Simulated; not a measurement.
Reaction (formal exchange of groups at a Ge–O bond): `C[O][Ge]([CH3])([OH])[Cl]` + `COC(N)N` → `C[O][Ge]([CH3])([NH2])[Cl]` + `COC(N)O`

Calculated with an electronic-structure code (gas phase, PBE0-D4/def2-TZVP geometries, no zero-point term in ΔE). CBS: MP2 limit from def2 TZ/QZ plus the TZ coupled-cluster correction, frozen cores. DFT in def2-TZVPP. B3LYP here is the variant with VWN-RPA as its local correlation; programs differ in this. For Ge outer-core shells are correlated without core-valence functions, which leaves a few kJ/mol of doubt a bond. Scalar relativity is left out up to krypton. Each species was taken in one conformer, which may not be the lowest.

Task: Is it downhill or uphill in electronic energy at CCSD(T)/CBS, and by how much? (Best estimate.)

Result: Computed: Uphill: ΔE = +0.26 eV.

Task: What do these levels give: PBE-D4, PBE0-D4, B3LYP-D4, ωB97M-V, PBE, r2SCAN, PBE0, HF/def2-TZVPP, MP2/def2-TZVPP, SCS-MP2/def2-TZVPP, CCSD/def2-TZVPP, CCSD(T)/def2-TZVPP? (Estimate.)

Result: Computed: PBE-D4 0.24, PBE0-D4 0.23, B3LYP-D4 0.25, ωB97M-V 0.25, PBE 0.25, r2SCAN 0.25, PBE0 0.23, HF/def2-TZVPP 0.24, MP2/def2-TZVPP 0.27, SCS-MP2/def2-TZVPP 0.27, CCSD/def2-TZVPP 0.25, CCSD(T)/def2-TZVPP 0.25 eV.

Largest T1 diagnostic among the species: 0.011.

Wall-clock times of runs on species here: CCSD(T)/def2-TZVPP single point (4 runs), 9 s to 1.9 min each. They ran on 2 to 4 threads of AMD EPYC 7R13 or Intel Xeon Platinum 8488C, plus one NVIDIA H100 GPU for 2 of the runs. Shared hosts and GPUs; development build.
